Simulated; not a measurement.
Task: These are the eigenvalues of the occupied orbitals of an atom or ion with whole-number occupations (eV). All-electron calculation, Dirac Kohn-Sham, PBE, spin-unpolarised, spherical densities, point nucleus. Program: a radial shooting solver on a logarithmic mesh with Libxc functionals.

orbital  eigenvalue
1s1/2     -135499.9
2s1/2     -25967.82
2p1/2     -25077.30
2p3/2     -19804.06
3s1/2     -6718.767
3p1/2     -6316.587
3p3/2     -5081.247
3d3/2     -4466.050
3d5/2     -4225.497
4s1/2     -1807.273
4p1/2     -1623.247
4p3/2     -1290.969
4d3/2     -1004.960
4d5/2     -945.4327
4f5/2     -568.7017
4f7/2     -552.3862
5s1/2     -447.3610
5p1/2     -372.6934
5p3/2     -288.1151
5d3/2     -179.8235
5d5/2     -167.1971
6s1/2      -99.4287
6p1/2      -76.5439
6p3/2      -61.7221
5f5/2      -49.2977
5f7/2      -47.4573

Which element is it, and in what charge state? The configuration may be excited. Open shells, if any, fill j = l - 1/2 first.

Result: Z = 98, californium, charge +4: Cf4+ in [Rn] 5f8. The list shows which subshells hold electrons but not how many an open one holds; the 1s level, -4979.5 hartree, gives Z - s = 99.8 by -(Z - s)^2/2, which with screening and relativity narrows Z to a few neighbours, and the depths of the outer levels then fix element, charge and occupations together.

Time and hardware: the run behind this took 0.23 s (wall time) on one thread of Arm Neoverse V2. The host was shared, so the time is rough.
